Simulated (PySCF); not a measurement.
## Finite-field polarisability of Cd (cadmium, neutral)

[Kr] 4d10 5s2, closed-shell 1S. All numbers are calculated (PySCF 2.14, scalar relativity through the core potential, in def2-TZVPPD with the def2 core potential (28 electrons)). Frozen: 4s2 4p6. Energy changes in a uniform field (μhartree):

| axis | F (au) | HF | MP2 | CCSD | CCSD(T) |
| --- | --- | --- | --- | --- | --- |
| x | 0.0018 | -100.291 | -66.828 | -77.247 | -74.660 |
| x | 0.0036 | -401.074 | -267.380 | -308.978 | -298.639 |

Problem. Derive α along x at CCSD(T) from the two fields.

Solution. With ΔE = −αF²/2 − γF⁴/24, α = −(16 ΔE(F) − ΔE(2F))/(6F²) = 46.09 bohr³.

Problem. And the mean polarisability at each level?

Solution. HF 61.91, MP2 41.25, CCSD 47.68, CCSD(T) 46.09 bohr³. Reference: 46 ± 2 bohr³ (recommended; Schwerdtfeger and Nagle, table of static dipole polarizabilities (2023 update)).
